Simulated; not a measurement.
Q: Bh+, 106 electrons, occupied as [Rn] 5f14 6d4 7s2. All-electron calculation, scalar-relativistic Kohn-Sham, revPBE, spin-polarised, spherical densities, point nucleus; open shells are filled with parallel spins first (spin-orbit coupling, left out, can overturn this in heavy ions). Program: a radial shooting solver on a logarithmic mesh with Libxc functionals. Some entries of the table are withheld. Estimate them.

orbital  occ.  eigenvalue (hartree)  <1/r> (bohr^-1)
1s down     1             -6277.087            169.8
1s up       1             -6277.087            169.8
2s up       1             -1250.069            39.96
2s down     1             -1250.065            39.96
2p up       3             -963.3691            29.46
2p down     3             -963.3659            29.46
3s up       1             -330.5839            14.35
3s down     1             -330.5828            14.35
3p up       3             -253.6739            11.50
3p down     3             -253.6728            11.50
3d up       5             -203.4560            10.43
3d down     5             -203.4536            10.43
4s up       1             -91.98619            6.273
4s down     1             -91.98341            6.273
4p up       3             -67.10698            5.191
4p down     3             -67.10453            5.191
4d up       5             -47.97092            4.661
4d down     5             -47.96793            4.661
4f up       7             -29.52446            4.313
4f down     7             -29.52165            4.313
5s up       1             -22.82104            2.941
5s down     1             -22.81406            2.941
5p up       3             -14.69017            2.432
5p down     3             -14.68443            2.432
5d up       5              -7.89744            2.062
5d down     5              -7.89216            2.063
6s up       1              -3.96973            1.285
6s down     1              -3.93753            1.293
6p up       3              -1.97378           0.9769
6p down     3              -1.90668           0.9888
5f up       7                   (1)            1.571
5f down     7                   (2)            1.580
7s up       1              -0.57862           0.4784
6d up       4              -0.50880              (3)
7s down     1              -0.50201           0.4582
6d down     0              -0.41733              (4)
7p up       0              -0.26884           0.3259
7p down     0              -0.23287           0.3002

A: 
(1) 5f up eigenvalue (hartree): -1.67807
(2) 5f down eigenvalue (hartree): -1.66245
(3) 6d up <1/r> (bohr^-1): 0.6285
(4) 6d down <1/r> (bohr^-1): 0.6199

Time and hardware: the run behind this took 0.46 s of wall time on one thread (processor not recorded).
